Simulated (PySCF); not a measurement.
**Radial density of Po (polonium, neutral)**

TPSS, [Xe] 4f14 5d10 6s2 6p4, high-spin 3P determinant. All numbers are calculated (PySCF 2.14, scalar relativity by spin-free X2C-1e, in aug-cc-pwCVTZ-DK3).

```tsv
r (bohr)	4πr²ρ (e/bohr)	4πr²(ρα − ρβ)
0.0147	110.1	0.0076
0.0247	110.1	0.0179
0.0416	156.7	0.0152
0.0699	134.1	-0.0045
0.118	145.8	0.0320
0.198	101.9	-0.0015
0.333	103.0	0.0570
0.560	44.32	0.0687
0.942	24.23	0.0245
1.58	7.402	0.4511
2.66	2.502	0.8787
4.48	0.3634	0.1538
7.54	0.008731	0.0028
```

Densities and radii are taken from the X2C orbitals without a picture-change correction, which distorts them close to the nucleus.

Spin-orbit coupling is strong in this species (close to jj coupling), so the high-spin LS determinant is a model state, not a physical level.

Problem. Where is the radial spin density 4πr²(ρα − ρβ) most negative, and why is it negative at all?

Solution. Around r = 0.0699 bohr, down to -0.0045 e/bohr: exchange with the open shell polarises the paired shells in an unrestricted calculation.
